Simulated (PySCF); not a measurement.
## Working out the ionisation energy of Po

Po [Xe] 4f14 5d10 6s2 6p4 (3P) → Po⁺ [Xe] 4f14 5d10 6s2 6p3 (4S). All numbers are calculated (PySCF 2.14, scalar relativity through the core potential, in def2-QZVPPD with the def2 core potential (60 electrons)). Frozen: 5s2 5p6 5d10. Energies in hartree (1 hartree = 27.21139 eV):

```tsv
part	Po (lower)	Po⁺ (upper)
UHF	-236.726911	-236.459905
CCSD correlation	-0.097455	-0.066679
(T)	-0.003251	-0.001860
```

Question: What does Hartree-Fock give?

Answer: (-236.459905) − (-236.726911) = 0.267006 hartree = 7.266 eV.

Question: What do CCSD and CCSD(T) give?

Answer: The CCSD correlation energies differ by 0.030776 hartree = 0.837 eV and the triples by 0.001391 hartree = 0.038 eV, so CCSD gives 8.103 eV and CCSD(T) 8.141 eV.

Reference: 8.418 eV (measured; NIST Atomic Spectra Database, ionization energies), between the lowest levels; spin-orbit coupling is absent from the calculation.

What remains against the reference includes basis incompleteness, the frozen core and higher excitations.
